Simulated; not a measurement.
Consider the ligand exchange at a B–N bond: `NB(O)CF` + HCl → `OB(Cl)CF` + NH₃.

Computed with an electronic-structure code on PBE0-D4/def2-TZVP structures; ΔE is electronic, products minus reactants. CBS: MP2 limit from def2 TZ/QZ plus the TZ coupled-cluster correction, frozen cores. This one scheme is used for every species. DFT in def2-TZVPP. B3LYP here is the variant with VWN-RPA as its local correlation; programs differ in this. One conformer a species, not always the lowest.

`NB(O)CF`:

```xyz
10

N     1.287   -0.301   -0.403
B    -0.052   -0.382   -0.003
O    -0.758   -1.547    0.151
C    -0.847    0.953    0.303
F    -0.045    2.081    0.116
H     1.880   -1.081   -0.621
H     1.731    0.597   -0.492
H    -0.260   -2.345   -0.038
H    -1.213    0.971    1.336
H    -1.722    1.054   -0.348
```

HCl:

```xyz
2

Cl    0.069    0.027    0.635
H    -0.069   -0.027   -0.635
```

`OB(Cl)CF`:

```xyz
8

O    -1.577   -0.387   -0.609
B    -0.577    0.431   -0.223
Cl   -0.855    2.154   -0.333
C     0.797   -0.140    0.308
F     1.713    0.826    0.666
H    -1.378   -1.324   -0.531
H     1.257   -0.777   -0.461
H     0.620   -0.783    1.182
```

NH₃:

```xyz
4

N    -0.095   -0.029    0.264
H     0.560   -0.761    0.018
H    -0.847   -0.063   -0.414
H     0.383    0.854    0.132
```

(1) Is it downhill or uphill in electronic energy at CCSD(T)/CBS, and by how much? (An estimate is asked.)

(2) What do these levels give: PBE-D4, r2SCAN, PBE0, B3LYP, SCS-MP2/def2-TZVPP, CCSD/def2-TZVPP, CCSD(T)/def2-TZVPP, MP2/def2-QZVPP, SCS-MP2/def2-QZVPP, HF/CBS(def2), MP2/CBS(def2), CCSD/CBS(def2)? (An estimate is asked.)

Largest T1 diagnostic among the species: 0.012.

Results:

(1) The program gave: Uphill: ΔE = +32.0 kJ/mol.

(2) Computed: PBE-D4 27.3, r2SCAN 28.6, PBE0 30.4, B3LYP 34.6, SCS-MP2/def2-TZVPP 31.5, CCSD/def2-TZVPP 34.7, CCSD(T)/def2-TZVPP 32.7, MP2/def2-QZVPP 29.3, SCS-MP2/def2-QZVPP 31.2, HF/CBS(def2) 37.3, MP2/CBS(def2) 29.0, CCSD/CBS(def2) 34.1 kJ/mol.

In def2-TZVPP, CCSD(T) changes the Hartree–Fock value by −4.5 kJ/mol (the triples alone add −2.1 kJ/mol) and MP2 changes it by −7.5 kJ/mol.

Wall-clock times of runs on species here (2 to 10 atoms): PBE0-D4/def2-TZVPP single point (4 runs), 0.2 to 3 s each on 2 to 4 threads; PBE-D4/def2-TZVPP single point (4 runs), 0.25 to 2.5 s each on 2 to 4 threads; CCSD(T)/def2-QZVPP single point (2 runs), 0.95 to 10 s each on 2 threads; PBE0-D4/def2-TZVP relaxation (4 runs), 0.65 to 34 s each on 2 to 4 threads; MP2/def2-QZVPP single point (2 runs), 19 to 22 s each on 2 to 4 threads; CCSD(T)/def2-TZVPP single point (4 runs), 0.25 s to 1.9 min each on 2 to 4 threads. They ran on various AMD EPYC and Arm Neoverse processors (where recorded). Some hosts were shared with other jobs. The program was a development build.
